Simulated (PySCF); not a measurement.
Broadened absorption spectrum of Cu(CO)(vinyl)

Cu(CO)(vinyl), C₃H₃CuO (singlet state).
Bonds: Cu1–C2, Cu1–C4, C2–O3, C4–C5. Hydrogens: H6 on C4; H7, H8 on C5.

Method: TDDFT wB97X-D/def2-SVPD, vertical, gas phase, core orbitals frozen in the response in PySCF 2.14.0, density-fitted response routines. Isolated species at its PBE0-D3(BJ)/def2-SVP geometry, gas phase.

Computed states:

```json
{"state": "S1", "E (eV)": "3.48", "f": "0.019"}
{"state": "S2", "E (eV)": "3.50", "f": "0.018"}
{"state": "S3", "E (eV)": "4.12", "f": "0.0002"}
{"state": "S4", "E (eV)": "4.38", "f": "0.082"}
{"state": "S5", "E (eV)": "4.72", "f": "0.0000"}
{"state": "S6", "E (eV)": "4.72", "f": "0.0003"}
{"state": "S7", "E (eV)": "4.84", "f": "0.0004"}
{"state": "S8", "E (eV)": "4.89", "f": "0.0034"}
{"state": "S9", "E (eV)": "4.91", "f": "0.0025"}
{"state": "S10", "E (eV)": "5.16", "f": "0.0002"}
{"state": "S11", "E (eV)": "5.19", "f": "0.044"}
{"state": "S12", "E (eV)": "5.28", "f": "0.044"}
{"state": "S13", "E (eV)": "5.40", "f": "0.0006"}
{"state": "S14", "E (eV)": "5.96", "f": "0.022"}
{"state": "S15", "E (eV)": "6.04", "f": "0.0088"}
```

Broadening: Gaussians 0.5 eV wide at half height, area fixed by f = 4.319×10⁻⁹ ∫ε dν̃. The width is an assumption, not a result. The curve ends short of the highest state used, and states not computed would add to its high-energy end.

(1) What does the envelope look like, and where are its maxima?

(2) On this curve, what absorbance would a 10⁻⁵ mol/L sample give at 365 nm over a 1 cm path?

(3) Coming from long wavelengths, where does ε first pass 100 L mol⁻¹ cm⁻¹?

(4) Does any computed singlet lie in the visible range?

Answers

(1) 
E (eV), ε (L mol⁻¹ cm⁻¹) and a bar:
```
     2.73          3 
     2.78          8 
     2.83         16 
     2.88         33 
     2.93         63 
     2.97        102 #
     3.02        176 #
     3.07        288 ##
     3.12        445 ###
     3.17        651 ####
     3.22        901 ######
     3.27       1180 #######
     3.32       1463 #########
     3.37       1715 ###########
     3.42       1904 ############
     3.47       2000 #############
     3.52       1988 ############
     3.57       1871 ############
     3.62       1669 ##########
     3.67       1416 #########
     3.71       1203 ########
     3.76        956 ######
     3.81        767 #####
     3.86        663 ####
     3.91        670 ####
     3.96        805 #####
     4.01       1076 #######
     4.06       1483 #########
     4.11       2007 #############
     4.16       2609 ################
     4.21       3226 ####################
     4.26       3785 ########################
     4.31       4206 ##########################
     4.36       4428 ############################
     4.41       4417 ############################
     4.45       4244 ###########################
     4.50       3858 ########################
     4.55       3347 #####################
     4.60       2795 ##################
     4.65       2284 ##############
     4.70       1882 ############
     4.75       1635 ##########
     4.80       1569 ##########
     4.85       1688 ###########
     4.90       1981 ############
     4.95       2419 ###############
     5.00       2958 ###################
     5.05       3534 ######################
     5.10       4074 ##########################
     5.15       4500 ############################
     5.19       4713 ##############################
     5.24       4782 ##############################
     5.29       4619 #############################
     5.34       4247 ###########################
     5.39       3720 #######################
     5.44       3115 ####################
```

Maxima: 355 nm (3.49 eV), ε about 2000, made up of S1 (51%) and S2 (49%); 283 nm (4.38 eV), ε about 4500, made up of S4 (99%); 237 nm (5.23 eV), ε about 4800, made up of S11 (49%) and S12 (48%) (ε in L mol⁻¹ cm⁻¹; maxima over ε = 5, shares over 10%).

(2) 365 nm is 3.397 eV, where ε is about 1800 L mol⁻¹ cm⁻¹, so A = ε c l ≈ 0.018 (Beer–Lambert, with the gas-phase spectrum and the assumed width).

(3) At about 418 nm (2.97 eV), 0.51 eV below S1.

(4) No computed singlet lies in the visible range (380 to 750 nm); the lowest, at 356 nm, stands 0.22 eV above its violet end (3.26 eV); a Tamm–Dancoff triplet lies at 380 nm, without intensity as long as spin–orbit coupling is left out.

Hardware: one thread of an Arm Neoverse V1, no GPU, on a shared host. Cost: 27 s wall (with the writing of density and orbital grids), 0.66 GiB resident at most.
